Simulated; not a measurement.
Results of a calculation; reference values are marked as such.
Problem. All-electron atom: Es I in [Rn] 5f11 7s2. Code: a radial shooting solver on a logarithmic mesh with Libxc functionals. Model: scalar-relativistic Kohn-Sham, LDA (Slater exchange, Perdew-Zunger correlation), spin-polarised, spherical densities, finite nucleus; open shells are filled with parallel spins first (spin-orbit coupling, left out, can overturn this in heavy ions); Fermi nuclear charge, rms radius 5.85 fm (estimated from 0.836 A^(1/3) + 0.57 fm). Some entries of the table are withheld. Estimate them.

| orbital | occ. | eigenvalue (eV) | <r> (bohr) |
|---|---|---|---|
| 1s down | 1 | -138887.1 | 0.01221 |
| 1s up | 1 | -138887.1 | 0.01221 |
| 2s up | 1 | -26729.88 | 0.05118 |
| 2s down | 1 | -26729.85 | 0.05118 |
| 2p up | 3 | -21598.41 | 0.04874 |
| 2p down | 3 | -21598.39 | 0.04874 |
| 3s up | 1 | -6903.497 | 0.1323 |
| 3s down | 1 | -6903.108 | 0.1323 |
| 3p up | 3 | -5502.783 | 0.1382 |
| 3p down | 3 | -5502.376 | 0.1382 |
| 3d up | 5 | -4418.966 | 0.1262 |
| 3d down | 5 | -4418.633 | 0.1262 |
| 4s up | 1 | -1830.044 | 0.2843 |
| 4s down | 1 | -1829.758 | 0.2843 |
| 4p up | 3 | -1373.728 | 0.3095 |
| 4p down | 3 | -1373.462 | 0.3095 |
| 4d up | 5 | -961.3061 | 0.3199 |
| 4d down | 5 | -961.0136 | 0.3199 |
| 4f up | 7 | -541.2532 | 0.3101 |
| 4f down | 7 | -540.8475 | 0.3101 |
| 5s up | 1 | -419.1186 | 0.5778 |
| 5s down | 1 | -417.9293 | 0.5773 |
| 5p up | 3 | -272.7979 | 0.6549 |
| 5p down | 3 | -271.3402 | 0.6544 |
| 5d up | 5 | -132.2762 | 0.7580 |
| 5d down | 5 | -130.6278 | 0.7575 |
| 6s up | 1 | -58.8481 | 1.274 |
| 6s down | 1 | -57.4356 | 1.280 |
| 6p up | 3 | -25.2252 | 1.629 |
| 6p down | 3 | -24.2370 | 1.644 |
| 5f up | 7 | (1) | 1.152 |
| 7s up | 1 | -4.2714 | (2) |
| 7s down | 1 | -4.1455 | (3) |
| 5f down | 4 | (4) | 1.178 |
| 7p up | 0 | -0.9311 | 6.136 |
| 6d up | 0 | -0.9176 | (5) |
| 7p down | 0 | -0.9004 | 6.216 |
| 6d down | 0 | -0.7195 | (6) |

Solution. 
(1) 5f up eigenvalue (eV): -5.4105
(2) 7s up <r> (bohr): 3.822
(3) 7s down <r> (bohr): 3.874
(4) 5f down eigenvalue (eV): -3.8909
(5) 6d up <r> (bohr): 3.776
(6) 6d down <r> (bohr): 4.037

Run time: the run behind this took 0.59 s on one thread (processor not recorded).
